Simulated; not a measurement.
All-electron atom: At65+ in [Ar] 3d2 (the NIST ground configuration). All-electron calculation, non-relativistic Kohn-Sham, LB94 model potential, spin-polarised, spherical densities, point nucleus; open shells are filled with parallel spins first (spin-orbit coupling, left out, can overturn this in heavy ions); relativity is left out, which matters for an element this heavy. Program: a radial shooting solver on a logarithmic mesh with Libxc functionals.

Radial electron density D(r) = 4 pi r^2 rho(r):

```
   r/bohr * D(r) (the largest magnitude, 141, reaches the edge; | marks zero)
 0.001021 | *
 0.001267 |  *
 0.001572 |   *
 0.001967 |     *
 0.002442 |        *
  0.00303 |           *
 0.003761 |               *
 0.004668 |                    *
 0.005839 |                          *
 0.007247 |                                *
 0.008995 |                                      *
  0.01116 |                                         *
  0.01385 |                                          *
  0.01733 |                                        *
  0.02151 |                                      *
   0.0267 |                                       *
  0.03314 |                                            *
  0.04146 |                                                   *
  0.05145 |                                                      *
  0.06386 |                                                *
  0.07925 |                                   *
  0.09836 |                          *
   0.1231 |                           *
   0.1527 |                             *
   0.1895 |                      *
   0.2352 |          *
    0.292 |  *
   0.3653 *
   0.4533 *
   0.5626 *
```

D(r) has 3 maxima, at r = 0.0133, 0.0502, 0.148 bohr, and minima at 0.0233, 0.107 bohr, inside which lie 1.96, 10.90 electrons.

Cost: the calculation behind this took 0.18 s of wall time on one thread (processor not recorded).
